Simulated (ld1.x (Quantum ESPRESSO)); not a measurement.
# Li (Z = 3): ultrasoft pseudisation with PBEsol, scalar-relativistic reference atom.

ld1.x (Quantum ESPRESSO) 7.5 was run on this input:

```
&input
   title='Li', zed=3., rel=1, dft='PBESOL', iswitch=3,
   config='[He] 2s1 2p0 3d-2',
   nld=3, rlderiv=5.05, eminld=-2.0, emaxld=5.0, deld=0.02
 /
 &inputp
   pseudotype=3, tm=.true., lloc=-1, rcloc=2.15,
   nlcc=.true., new_core_ps=.true.,
   file_pseudopw='Li.UPF', file_wfcaegen='ae.wfc', file_wfcncgen='nc.wfc', file_beta='beta', file_chi='chi', file_wfcusgen='us.wfc'
 /
5
2S  1  0   1.00   0.00  2.10  2.85  0.0
2S  1  0   0.00   0.35  2.10  2.85  0.0
2P  2  1   0.00   0.00  3.10  4.30  0.0
2P  2  1   0.00   0.35  3.10  4.30  0.0
3D  3  2  -2.00   0.40  3.80  4.65  0.0
 &test
   configts(1)='2s1 2p0'
 /
```

Command:

```bash
ld1.x < Li.in > Li.out
```

The program printed (shortened: banner, matrices, multipoles, cross overlaps and the repeated all-electron block are left out):

```
[... start of the log left out ...]
      Integrated core pseudo-charge :   0.62

      Wfc   2S  rcut= 2.120  Using Troullier-Martins method
      Wfc-us  2S rcutus= 2.862  Estimated cut-off energy=    14.95 Ry

      Wfc   2S  rcut= 2.120  Using Troullier-Martins method
      Wfc-us  2S rcutus= 2.862  Estimated cut-off energy=     6.43 Ry

      Wfc   2P  rcut= 3.084  Using Troullier-Martins method
      Wfc-us  2P rcutus= 4.269  Estimated cut-off energy=     4.15 Ry

      Wfc   2P  rcut= 3.084  Using Troullier-Martins method
      Wfc-us  2P rcutus= 4.269  Estimated cut-off energy=     6.84 Ry

      Wfc   3D  rcut= 3.767  Using Troullier-Martins method
      Wfc-us  3D rcutus= 4.602  Estimated cut-off energy=     5.36 Ry

       Warning: n=1, l=0 expected 0 nodes, found 1
       Setting wfc to zero for this iteration
       (This warning will only be printed once per wavefunction)

       Zero norm: self consistency problem; state:  1 (l=  0, j=0.0)

     ------------------- End of pseudopotential generation -------------------

     Computing logarithmic derivative in   5.05388
       Zero norm: self consistency problem; state:  1 (l=  0, j=0.0)
       Zero norm: self consistency problem; state:  1 (l=  0, j=0.0)
       Zero norm: self consistency problem; state:  1 (l=  0, j=0.0)

 %%%%%%%%%%%%%%%%%%%%%%%%%%%%%%%%%%%%%%%%%%%%%%%%%%%%%%%%%%%%%%%%%%%%%%%%%%%%%%
     Error in routine run_pseudo (1):
     Errors in PS-KS equation
 %%%%%%%%%%%%%%%%%%%%%%%%%%%%%%%%%%%%%%%%%%%%%%%%%%%%%%%%%%%%%%%%%%%%%%%%%%%%%%

     stopping ...
```

The run stopped because the pseudo-atom solver did not find the valence states with the expected number of nodes, which is the usual sign of a ghost state.

The run took about 0.31 s on one core of a shared server CPU.
